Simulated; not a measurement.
Numerical settings for the polonium ion Po3+, [Hg] 6p1. All-electron calculation, Dirac Kohn-Sham, PBE, spin-unpolarised, spherical densities, finite nucleus; open shells are shared between the two j in proportion to 2j + 1; Fermi nuclear charge, rms radius 5.5628 fm. Program: a radial shooting solver on a logarithmic mesh with Libxc functionals. The defaults (mesh step 0.008 in ln r, mesh end at 40 bohr or more with all orbitals vanishing there, Anderson mixing 0.5 over 9 steps, residual threshold near 1e-9 with the energy settled to 1e-9 hartree or 1e-11 of itself, here a cap of 78 iterations) give E = -22238.450 hartree and 6p3/2 at -29.015 eV in 14 iterations. Run on one thread of a shared host, so times are rough (Arm Neoverse V2): 0.16 s of CPU time, 0.16 s wall, 14 iterations on 2259 mesh points. Changes against that run (0 stands for a change within the tolerance of the run):

| setting | iterations | converged | E (mhartree) | e(6p3/2) (meV) | CPU (s) |
|---|---|---|---|---|---|
| mesh step in ln r 0.003 | 15 | yes | 0 | 0 | 0.42 |
| mesh step in ln r 0.005 | 15 | yes | 0 | 0 | 0.26 |
| mesh step in ln r 0.03 | 14 | yes | +0.0131 | 0 | 0.05 |
| residual threshold 1e-05 | 10 | yes | 0 | 0 | 0.13 |
| residual threshold 1e-13 | 26 | yes | 0 | 0 | 0.22 |
| mixing 0.2 | 15 | yes | 0 | 0 | 0.17 |
| linear mixing, mixing 0.05 | 78 | no | +0.154 | -175 | 0.76 |
| linear mixing, mixing 1 | 78 | no | +8.09e+05 | +1.68e+04 | 2.6 |
| mixing history 2 | 18 | yes | 0 | 0 | 0.18 |
| iteration cap 3 | 3 | no | +104 | -1.49e+03 | 0.05 |

No run marked as converged misses the energy by more than 1 mhartree. A mesh that ends early acts as a hard wall.
